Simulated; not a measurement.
Input:

```yaml
crystal:
  periodic: [false, false, false]
  atoms:
    - { symbol: C, position_ang: [-1.385882, 1.709733, -0.201728] }
    - { symbol: Al, position_ang: [-0.725741, -0.075729, -0.039696] }
    - { symbol: C, position_ang: [1.171365, -0.405605, 0.109127] }
    - { symbol: "N", position_ang: [1.687084, -1.854265, 0.231081] }
    - { symbol: H, position_ang: [-1.974664, 1.839955, -1.118319] }
    - { symbol: H, position_ang: [-2.056822, 1.966924, 0.627564] }
    - { symbol: H, position_ang: [-0.595254, 2.467655, -0.219144] }
    - { symbol: H, position_ang: [-1.669768, -1.246245, -0.024501] }
    - { symbol: H, position_ang: [1.707284, 0.025152, -0.756912] }
    - { symbol: H, position_ang: [1.587924, 0.129077, 0.982945] }
    - { symbol: H, position_ang: [1.221853, -2.354134, -0.588255] }
    - { symbol: H, position_ang: [1.109622, -2.257718, 1.031937] }
basis:
  gaussian: { orbitals: STO-3G }
hamiltonian:
  xc: r2scan
neb:
  order_check: false
  images: 7
  f_tol: 0.2
  max_iterations: 60
  initial_path: idpp
  final_atoms:
    - { symbol: C, position_ang: [-1.22857942, 1.36874296, -0.45512837] }
    - { symbol: Al, position_ang: [-0.66655291, -0.19219997, 0.50187101] }
    - { symbol: C, position_ang: [1.18425659, -0.39275916, 0.86991624] }
    - { symbol: "N", position_ang: [0.73318614, -1.11539633, -0.46031914] }
    - { symbol: H, position_ang: [-1.99589464, 1.14561542, -1.20671774] }
    - { symbol: H, position_ang: [-1.6642274, 2.12499855, 0.20936939] }
    - { symbol: H, position_ang: [-0.4039022, 1.86152044, -0.98410817] }
    - { symbol: H, position_ang: [-1.61962839, -1.17039629, 1.11991373] }
    - { symbol: H, position_ang: [1.95601524, 0.34779896, 0.61877392] }
    - { symbol: H, position_ang: [1.60785042, -1.14562208, 1.54875319] }
    - { symbol: H, position_ang: [0.92957282, -2.14536075, -0.43184123] }
    - { symbol: H, position_ang: [1.24490475, -0.74214176, -1.29638383] }
```

Launched with:

```bash
$ dft run input.yaml --threads 1 --pin off --max-ram 2048MiB --backend cpu --events-out ev --progress --plain --runs-dir out
```

Hardware: 1 thread of Intel(R) Xeon(R) Processor @ 2.70GHz (shared host).

Task: Roughly how long does this run take, and how much memory?

Result: 120 s, with a peak of 0.13 GiB, for 4 band iterations.
